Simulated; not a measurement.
Reaction (β-hydride elimination): `C[CH](C)[Zn][NH2]` → `[NH2][ZnH]` + `C=CC`

Calculated with an electronic-structure code (gas phase, PBE0-D4/def2-TZVP geometries, no zero-point term in ΔE). CCSD(T)/CBS is the MP2 limit (def2-TZVPP, def2-QZVPP) plus CCSD(T) − MP2 in def2-TZVPP, frozen cores. Functionals use def2-TZVPP. B3LYP here is the variant with VWN-RPA as its local correlation; programs differ in this. HSE06 is defined as in plane-wave codes. Scalar relativity is left out up to krypton. Each species was taken in one conformer, which may not be the lowest.

```csv
level,ΔE (kJ/mol)
HSE06-D4,107.1
r2SCAN,97.7
B3LYP,72.4
BHLYP,79.0
LC-ωPBE,106.2
MP2/def2-SVP,115.5
HF/CBS(def2),50.5
CCSD/CBS(def2),94.4
```

(1) What does CCSD(T)/CBS give? (An estimate is asked.)

Largest T1 diagnostic among the species: 0.016.

## Answers

(1) The calculation gave: +98.0 kJ/mol. The listed levels differ from it by 9.1, -0.3, -25.6, -19.0, 8.2, 17.5, -47.5, -3.6 kJ/mol.

From PBE to PBE0 (25 % exact exchange), in def2-TZVPP and without D4, ΔE moves by +6.2 kJ/mol. In def2-TZVPP, CCSD(T) changes the Hartree–Fock value by +43.8 kJ/mol (the triples alone add +3.6 kJ/mol) and MP2 by +58.9 kJ/mol. Leaving LDA and LC-ωPBE aside and taking each functional with its dispersion term where it has one, the values, not all of them listed here, spread over 31.0 kJ/mol, from BLYP-D4 to PBE-QIDH. LDA lies +35.9 kJ/mol from PBE without D4.

CCSD(T)/CBS has its own doubt, a few kJ/mol, so smaller differences from it don't rank the levels.

Wall times of runs on species here (5 to 14 atoms): CCSD(T)/def2-SVP single point, 0.85 s on 2 threads; PBE0-D4/def2-TZVPP single point (3 runs), 1.2 to 5.5 s each on 2 to 4 threads; CCSD(T)/def2-TZVPP single point, 11 s on 2 threads; PBE0-D4/def2-TZVP vibrational analysis (3 runs), 24 s to 5.1 min each on 2 to 4 threads. The processor was Arm Neoverse V1 (where recorded). Some hosts were shared with other jobs. The program was a development build.
